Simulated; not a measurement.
Lu I, configuration [Xe] 4f14 6s2 5f1 (not the ground configuration). Method: scalar-relativistic Kohn-Sham, PBE, spin-polarised, spherical densities, point nucleus; open shells are filled with parallel spins first (spin-orbit coupling, left out, can overturn this in heavy ions); computed with a radial shooting solver on a logarithmic mesh with Libxc functionals.

Radial electron density D(r) = 4 pi r^2 rho(r):

r (bohr),D(r) (e/bohr),spin D(r)
0.001715,14.60,-8.22e-07
0.002439,24.02,-0.00000133
0.003468,37.84,-0.00000204
0.004971,56.49,-0.00000288
0.007068,76.58,-0.00000354
0.01005,92.25,-0.00000346
0.01429,96.05,-0.00000215
0.02048,88.34,-3.57e-07
0.02912,87.31,-0.00000130
0.04141,109.4,-0.00000670
0.05936,129.3,-0.00000834
0.0844,110.2,-2.56e-07
0.12,100.9,-0.00000692
0.1706,116.7,-0.0000131
0.2446,76.54,0.0000138
0.3478,58.97,-0.00000992
0.4945,65.71,0.0000209
0.7088,34.62,-0.0000382
1.008,16.94,-0.0000947
1.433,8.572,-0.00000475
2.038,2.641,-0.000183
2.921,1.029,0.000185
4.153,0.4281,0.00197
5.905,0.06788,0.00596
8.464,0.02313,0.0210
12.03,0.06395,0.0639
17.11,0.08467,0.0847
24.33,0.01734,0.0173
34.88,0.0006011,0.000601

D(r) has 5 maxima, at r = 0.0132, 0.0594, 0.165, 0.446, 15.7 bohr, and minima at 0.0252, 0.108, 0.316, 7.69 bohr, inside which lie 1.91, 11.12, 29.78, 70.02 electrons.

Cost: the run behind this took 0.76 s of wall time on one thread (processor not recorded).
